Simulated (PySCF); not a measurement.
The same groups moved round the core (trisilane methoxy+trifluoromethyl). Isolated molecules, 0 K electronic values unless said otherwise. One relaxed conformer stands for each flexible species; it need not be the lowest. Strings in code marks are SMILES.

Quantity: electronic energy of isomers of C2H9F3OSi3 relative to `CO[Si@@H]([SiH2][SiH3])C(F)(F)F` (C–O–Si–Si torsion -180°, O–Si–Si–Si torsion 65°), in kcal/mol.

Level 1: B3LYP/6-311+G** // B3LYP-D3(BJ)/def2-SVP (PySCF)
Level 2: B3LYP/LANL2DZ // B3LYP-D3(BJ)/def2-SVP (PySCF)
Level 3: PBE/6-31G* // B3LYP-D3(BJ)/def2-SVP (PySCF)
Level 4: frozen-core MP2/6-31G* // B3LYP-D3(BJ)/def2-SVP (PySCF)

| species | level 1 | level 2 | level 3 | level 4 |
|---|---|---|---|---|
| `CO[Si@@H]([SiH3])[SiH2]C(F)(F)F` (C–O–Si–Si torsion 63°, Si–Si–Si–C torsion -44°) | 3.69 | ? | 3.97 | 4.85 |
| `CO[SiH2][SiH2][SiH2]C(F)(F)F` | 2.89 | 3.84 | 3.07 | 2.90 |
| `CO[Si]([SiH3])([SiH3])C(F)(F)F` (C–O–Si–Si torsion 175°) | 1.97 | ? | ? | 1.78 |
| `CO[SiH2][Si@@H]([SiH3])C(F)(F)F` (C–O–Si–Si torsion -177°, O–Si–Si–Si torsion 25°) | ? | 1.96 | 2.82 | 2.70 |

Task: Fill in the missing entries.

Result: 
- `CO[Si@@H]([SiH3])[SiH2]C(F)(F)F` (C–O–Si–Si torsion 63°, Si–Si–Si–C torsion -44°), level 2: 4.26
- `CO[Si]([SiH3])([SiH3])C(F)(F)F` (C–O–Si–Si torsion 175°), level 2: 0.97
- `CO[Si]([SiH3])([SiH3])C(F)(F)F` (C–O–Si–Si torsion 175°), level 3: 1.33
- `CO[SiH2][Si@@H]([SiH3])C(F)(F)F` (C–O–Si–Si torsion -177°, O–Si–Si–Si torsion 25°), level 1: 1.74
